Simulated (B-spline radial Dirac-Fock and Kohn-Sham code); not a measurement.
Elastic and transport cross sections of oganesson for electrons

These are calculated numbers from an atomic code on a B-spline grid; the model is relativistic (Dirac) partial waves in the static field of the Dirac-Fock atom with Furness-McCarthy exchange, without polarisation or absorption potentials. Below a few hundred eV the neglected polarisation potential matters, most of all at small angles. σ_tr1 and σ_tr2 weight the cross section with 1 − P₁ and 1 − P₂ of cos θ; "backward" is the share scattered beyond 90°.

```csv
energy (eV),σ (a₀²),σ_tr1 (a₀²),σ_tr2 (a₀²),σ/σ_tr1,backward (%)
50,43.3,26.7,30.8,1.62,27
50.2,?,?,?,?,?
53.5,45.0,24.8,31.6,1.82,24
56.5,46.6,23.3,32.1,2.00,21
67.4,45.0,18.5,27.8,2.43,17
71.4,39.9,17.1,23.2,2.34,18
75.6,34.1,15.8,18.6,2.15,21
92.6,26.5,12.7,12.1,2.08,21
100,27.5,11.7,11.8,2.35,17
105,28.4,11.0,11.7,2.57,15
163,34.4,6.14,8.20,5.60,5.6
165,34.4,6.05,8.07,5.69,5.6
192,34.1,5.02,6.56,6.79,5.2
200,33.8,4.80,6.21,7.04,5.2
215,33.1,4.48,5.69,7.40,5.2
217,33.0,4.44,5.63,7.44,5.2
228,32.5,4.27,5.35,7.61,5.2
230,32.4,4.24,5.31,7.63,5.2
244,31.6,4.08,5.06,7.74,5.2
300,28.2,3.77,4.73,7.47,5.2
329,26.6,3.73,4.78,7.12,5.1
458,21.1,3.71,5.13,5.68,5.3
```

Q: Fill in the row for 50.2 eV.

A: σ = 43.4 a₀², σ_tr1 = 26.6 a₀², σ_tr2 = 30.8 a₀², σ/σ_tr1 = 1.63, backward 27 %. The ratio σ/σ_tr1 is roughly the number of elastic collisions that randomise the direction.
